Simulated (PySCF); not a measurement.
# Substituent effects on chemical shifts

Parent skeleton `[CH2:1]=[CH:2][SiH2:3][S:4][SiH3:5]`; one hydrogen on atom 1 is replaced by X. Hydrogens on one atom are averaged.

Computational details: shieldings: GIAO PBE0/pcSseg-1, GFN2-xTB structure, in PySCF 2.14 (non-relativistic Hamiltonian, rapidly exchanging positions averaged, one conformer, in vacuum).

Referencing at the same level of theory: 13C (σref 186.93) and 29Si (σref 349.16) and 1H (σref 31.72) vs TMS; 33S (σref 503.73) against CS2.

(1) Give δ (ppm) for X = CH2F, nPr, CF=CF2, SCF3, 2-thienyl, CF3, SCH3, CH2OH, CN.

(2) Which position responds most, and to which substituents?

Results:

(1) 
```csv
X,SMILES,C1,C2,Si3,S4,Si5,H(C1),H(C2),H(Si3),H(Si5)
CH2F,FC/C=C\[SiH2]S[SiH3],151.7,128.2,-36.6,-318.9,-60.6,6.54,6.17,5.23,4.61
nPr,CCC/C=C\[SiH2]S[SiH3],168.8,125.8,-44.2,-310.3,-59.1,7.47,5.86,5.08,4.60
CF=CF2,FC(F)=C(F)/C=C/[SiH2]S[SiH3],140.8,124.6,-33.0,-348.4,-58.9,7.09,6.40,5.18,4.75
SCF3,FC(F)(F)S/C=C/[SiH2]S[SiH3],144.2,122.5,-34.2,-341.8,-57.2,6.63,6.17,5.13,4.63
2-thienyl,[SiH3]S[SiH2]/C=C\c1cccs1,146.9,126.3,-39.7,-318.3,-57.7,7.37,5.97,5.43,4.74
CF3,FC(F)(F)/C=C\[SiH2]S[SiH3],147.4,149.1,-37.3,-329.2,-59.1,6.91,6.96,5.31,4.67
SCH3,CS/C=C/[SiH2]S[SiH3],163.0,113.4,-34.3,-350.2,-59.6,6.90,5.66,5.09,4.70
CH2OH,OC/C=C\[SiH2]S[SiH3],165.4,128.8,-42.8,-316.6,-59.3,7.40,6.21,5.08,4.66
CN,N#C/C=C/[SiH2]S[SiH3],127.3,154.5,-33.0,-347.7,-59.2,6.35,7.27,5.10,4.75
```

(2) C1: from 127.3 ppm with CN to 168.8 ppm with nPr.

Run times: 9 timed runs behind this (PBE0/pcSseg-1 NMR shielding; inputs of 14 to 22 atoms) took 15 s to 1.9 min of wall time each (median 48 s), on one thread of various AMD EPYC, Arm Neoverse and Intel Xeon processors. The hosts were shared, so the times are rough.
